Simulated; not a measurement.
Species: Zr2+. Configuration: [Kr] 4d2. Calculated with a radial shooting solver on a logarithmic mesh with Libxc functionals: scalar-relativistic Kohn-Sham, PBEsol, spin-unpolarised, spherical densities, finite nucleus; Fermi nuclear charge, rms radius 4.2694 fm.

Normalised radial functions P(r) = r R(r), r in bohr:

```
   r/bohr * 3p, o 4s (the largest magnitude, 1.6, reaches the edge; | marks zero, & curves that meet)
 0.003769                             * o
 0.004947                             * o
 0.006493                             |*o
 0.008523                             |* o
  0.01128                             |* o
   0.0148                             | * o
  0.01943                             |  *o
   0.0255                             |  o *
  0.03347                             | o    *
  0.04394                             |o        *
  0.05813                           o |            *
  0.07631                         o   |              *
   0.1002                       o     |             *
   0.1315                        o    |         *
   0.1726                           o |*
   0.2283                  *          |   o
   0.2997       *                     |        o
   0.3934  *                          |        o
   0.5163     *                       | o
   0.6777             *       o       |
   0.8967             o        *      |
    1.177            o              * |
    1.545                o            *
    2.028                       o     *
    2.662                           o *
    3.522                             &
    4.623                             &
    6.068                             &
```

3p: eigenvalue -331.92 eV, 1 radial node at r = 0.177 bohr, <r> = 0.462 bohr, 90 % of the charge inside 0.700 bohr. 4s: eigenvalue -68.927 eV, 3 radial nodes at r = 0.0471, 0.191, 0.551 bohr, <r> = 1.21 bohr, 90 % of the charge inside 1.77 bohr.

Cost: the run behind this took 0.1 s of wall time on one thread (processor not recorded).
